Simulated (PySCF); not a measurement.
From one molecule to another.

First species: C₆H₇NO.
SMILES: `c1cc(ccc1N)O`

Second species: C6H14O2.
InChI=1S/C6H14O2/c1-4-5-6(7-2)8-3/h6H,4-5H2,1-3H3

Levels: PBE0/def2-SVPD for dipole moment, HOMO energy, LUMO energy, HOMO–LUMO gap, static isotropic polarisability and electronic spatial extent ⟨r²⟩ about the centre of nuclear charge; TDDFT PBE0/def2-SVPD for lowest singlet excitation; TDA PBE0/def2-SVPD for lowest triplet excitation (Tamm–Dancoff); ΔSCF PBE0/def2-SVPD for vertical ionisation energy; PBE0-D3(BJ)/def2-SVP for rotational constant A and rotational constant C. Geometries: PBE0-D3(BJ)/def2-SVP. Each species is one conformer at its optimised geometry, gas phase, non-relativistic unless stated; the electronic structure was computed with PySCF and density fitting.

The conformers computed, where there is a choice (atom-mapped SMILES and torsion angles):
- `[NH2:1][c:2]1[cH:3][cH:4][c:5]([OH:6])[cH:7][cH:8]1`: H–N1–C2–C3 -157°, H–N1–C2–C3 -25°, H–O6–C5–C4 180°
- `[CH3:1][CH2:2][CH2:3][CH:4]([O:5][CH3:6])[O:7][CH3:8]`: C1–C2–C3–C4 179°, C2–C3–C4–O5 61°, C3–C4–O5–C6 176°, C3–C4–O7–C8 -82°

| property | column X | column Y |
| --- | --- | --- |
| dipole moment | 1.68 D | 2.05 D |
| HOMO energy | -7.52 eV | -5.53 eV |
| LUMO energy | 0.66 eV | -0.25 eV |
| HOMO–LUMO gap | 8.18 eV | 5.28 eV |
| lowest singlet excitation | 7.04 eV | 4.39 eV |
| lowest triplet excitation (Tamm–Dancoff) | 6.87 eV | 3.39 eV |
| static isotropic polarisability | 85.5 au | 84.1 au |
| vertical ionisation energy | 9.45 eV | 7.37 eV |
| electronic spatial extent ⟨r²⟩ about the centre of nuclear charge | 1314 bohr² | 972 bohr² |
| rotational constant A | 2.645 GHz | 5.605 GHz |
| rotational constant C | 0.970 GHz | 1.171 GHz |

Problem. Which column belongs to which species?

Solution. Column X is the second species and column Y the first. The first has 15 atoms and 58 electrons, the second 22 and 66.

Problem. How does each property change from the first species to the second?

Solution. dipole moment -0.37 D; HOMO energy -1.99 eV; LUMO energy +0.91 eV; HOMO–LUMO gap +2.90 eV; lowest singlet excitation +2.65 eV; lowest triplet excitation (Tamm–Dancoff) +3.48 eV; static isotropic polarisability +1.4 au; vertical ionisation energy +2.08 eV; electronic spatial extent ⟨r²⟩ about the centre of nuclear charge +342 bohr²; rotational constant A -2.960 GHz; rotational constant C -0.201 GHz.

On the first: In wavenumbers S1 is 35400 cm⁻¹ (1 eV = 8065.54 cm⁻¹). The polarisability is 12.46 Å³ as a volume (1 au = 0.148185 Å³), or 1.45 au for each of the 58 electrons.

On the second: No computed singlet falls in the visible range (750 to 380 nm, 1.65 to 3.26 eV); S1 lies 3.78 eV above its blue end.

Wall times with 15 to 22 atoms in the input: PBE0-D3(BJ)/def2-SVP geometry optimisation (2 runs), 45 s to 4.7 min each; TDDFT PBE0/def2-SVPD (2 runs), 72 s to 8.6 min each. They ran on one thread (processor not recorded). This isn't a like-for-like benchmark.
